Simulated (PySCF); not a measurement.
# The third ionisation energy along the halogens

All values are computed (PySCF 2.14, energy differences of UHF-based or UKS calculations, no spin-orbit coupling). Values in eV. The last column holds reference values (NIST; (s) semi-empirical, (t) theoretical, else measured). Unmarked ones compare directly (S terms, centres of terms, or small fine structure); those marked * lie between the lowest fine-structure levels and include a spin-orbit shift.

```
                                 element                                   configurations  SCS-MP2 (valence)  CCSD (valence)     LDA     PBE  MP2 (valence and next inner shell)  SCS-MP2 (valence and next inner shell)           reference
     F (aug-cc-pwCVTZ, non-relativistic)                      [He] 2s2 2p3 → [He] 2s2 2p2             62.558          62.605  63.155  62.829                              62.878                                  62.595        62.708 (s) *
    Cl (aug-cc-pwCVTZ, non-relativistic)                      [Ne] 3s2 3p3 → [Ne] 3s2 3p2             39.421          39.550  39.668  39.582                              39.676                                  39.470   39.8 ± 0.11 (s) *
Br (aug-cc-pwCVTZ-PP with ECP10MDF, ECP)            [Ar] 3d10 4s2 4p3 → [Ar] 3d10 4s2 4p2             35.009          35.130  35.174  35.004                              35.354                                  35.145    34.871 ± 0.019 *
 I (aug-cc-pwCVTZ-PP with ECP28MDF, ECP)            [Kr] 4d10 5s2 5p3 → [Kr] 4d10 5s2 5p2             30.166          30.280  30.469  30.267                              30.575                                  30.373     29.57 ± 0.025 *
At (aug-cc-pwCVTZ-PP with ECP60MDF, ECP)  [Xe] 4f14 5d10 6s2 6p3 → [Xe] 4f14 5d10 6s2 6p2             28.487          28.609  28.833  28.611                              28.912                                  28.712  26.58 ± 0.05 (s) *
```

For At a determinant mixes LS terms or the coupling is close to jj, so these rows are model values.

"Valence" correlates the outer s and p shells and, in groups 3 to 12 and the f block, the outer d or f shell, open or full, or the next shell where the ion has no valence electron left; the wider scheme adds the next inner shell.
